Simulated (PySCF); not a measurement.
From a computed spectrum to the compound

A species of 8 atoms with charge -1 has these harmonic modes (PBE0, small Gaussian bases with core potentials, PySCF 2.14.0):

| cm⁻¹ | km/mol | symmetry |
| --- | --- | --- |
| 62 | 2.6 | e |
| 62 | 2.6 | e |
| 77 | 67.4 | a1 |
| 96 | 17.3 | e |
| 96 | 17.3 | e |
| 123 | 0.0 | a2 |
| 192 | 5.1 | a1 |
| 325 | 8.7 | e |
| 325 | 8.7 | e |
| 365 | 176.1 | e |
| 365 | 176.1 | e |
| 378 | 1.2 | a1 |
| 1031 | 146.9 | a1 |
| 1637 | 16.8 | e |
| 1637 | 16.8 | e |
| 3514 | 3.6 | a1 |
| 3656 | 14.4 | e |
| 3656 | 14.4 | e |

(1) Which species is it, and in which structure?

## Answers

(1) [RaF3(NH3)]− (singlet):
```xyz
8

Ra    0.0899   -0.0899    0.0899
F     1.1392    1.8427    1.1392
F    -1.8427   -1.1392    1.1392
F     1.1392   -1.1392   -1.8427
N    -1.6414    1.6414   -1.6414
H    -2.2436    2.2436   -1.0829
H    -1.0829    2.2436   -2.2436
H    -2.2436    1.0829   -2.2436
```
Ideal gas at 298.15 K and 1 bar: S = 421.3 J/(mol K), Cp = 124.8 J/(mol K), H − H(0 K) = 28.3 kJ/mol (rigid rotor, harmonic modes, spin degeneracy alone). 
 Other answers can fit too; this one was computed.

Run time: the PySCF run behind this (8 atoms in its input) took 55 s (wall time) on 2 threads of Arm Neoverse V1. The host was shared with other jobs.
